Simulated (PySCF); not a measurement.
How methods differ on the ionisation energy of Am⁵⁷⁺

Am⁵⁷⁺ [Kr] 4d2 (3F) → Am⁵⁸⁺ [Kr] 4d1 (2D), as a difference of total energies. Computed with PySCF 2.14 in an even-tempered Gaussian basis (18 s from 8.6 bohr⁻², ratio 2.5; 14 p from 11 bohr⁻², ratio 2.5; 8 d from 11 bohr⁻², ratio 2.5; 4 f from 45 bohr⁻², ratio 2.7; 3 g from 68 bohr⁻², ratio 2.7), with scalar relativity by spin-free X2C-1e. Correlated levels: outer shells: [Ar] 3d10 frozen; virtual orbitals above 40 to 60 times the deepest correlated orbital energy dropped. The calculations carry no spin-orbit coupling.

```
                method  ionisation energy (eV)
                   UHF                  3525.3
                   LDA                  3526.6
                   PBE                  3527.1
                  PBE0                  3527.1
                r2SCAN                  3526.9
    MP2 (outer shells)                  3524.9
SCS-MP2 (outer shells)                  3524.9
```

Spin-orbit coupling is strong in these open shells (close to jj coupling). The scalar numbers leave it out and a first-order estimate fails, so it can dominate the gap to the real levels.

Breit and QED terms and the two-electron picture change are absent.

For comparison: 3563 ± 6 eV (theoretical estimate listed by NIST; NIST Atomic Spectra Database, ionization energies).
